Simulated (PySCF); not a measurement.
The same groups moved round the core (benzothiophene methyl+silyl). Isolated molecules, 0 K electronic values unless said otherwise. Strings in code marks are SMILES.

The HOMO–LUMO gap from two functionals at the same geometries (B3LYP-D3(BJ)/def2-SVP), both in PySCF: PBE-D3(BJ)/def2-TZVP and B3LYP-D3(BJ)/def2-TZVP. B3LYP has the VWN-RPA correlation part, as in Gaussian. 

| species | PBE-D3(BJ)/def2-TZVP (eV) | B3LYP-D3(BJ)/def2-TZVP (eV) |
|---|---|---|
| `c1(C)cc([SiH3])c2c(scc2)c1` | 3.55 | 4.90 |
| `c1sc2c([SiH3])cc(cc2c1)C` | 3.62 | 4.98 |
| `Cc1cc2ccc([SiH3])cc2s1` | 3.61 | 4.95 |
| `Cc1cc2cccc([SiH3])c2s1` | 3.65 | 5.02 |
| `Cc1cc2sccc2cc1[SiH3]` | 3.72 | 5.09 |
| `c1sc2c(C)ccc([SiH3])c2c1` | 3.55 | 4.89 |

Over these rows, drawn at random from the members with no instability flagged (it was tested for open shells, ions and some series alone), PBE minus B3LYP-D3(BJ): mean -1.35 eV, from -1.37 eV to -1.34 eV.
